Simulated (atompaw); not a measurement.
Pseudopotential generation for Ir: PAW (atompaw), PBE, scalar-relativistic.

iridium (Ir), PAW, made with atompaw 4.2.0.5 (PBE, scalar-relativistic). Core [Kr] 4d10 4f14, reference 5s2 5p6 5d7 6s2 6p0. Waves: 5s (bound): rc 1.40 bohr; 6s (bound): rc 1.40 bohr; 5p (bound): rc 1.55 bohr; 6p (bound, empty): rc 2.40 bohr; 5d (bound): rc 2.40 bohr; 5d channel at 1.45 Ry: rc 2.40 bohr; 5f channel at 0.25 Ry: rc 2.40 bohr; 5f channel at 2.3 Ry: rc 2.35 bohr. Local part: troulliermartins scheme with l = 4 at 1 Ry, radius 2.00 bohr. Core correction: smooth core density matched at 1.85 bohr. Augmentation charge: gaussian compensation charge, radius 2.10 bohr; PAW radius 2.40 bohr; waves and projectors: custom rrkj gramschmidtortho.

Is a potential produced?

No. atompaw 4.2.0.5 stopped with "atompaw: The overlap operator has at least one negative eigenvalue!": the overlap operator built from these waves and projectors is not positive definite.

Time and hardware: the atompaw run behind this lasted 9.8 s of wall time on one thread (processor not recorded).
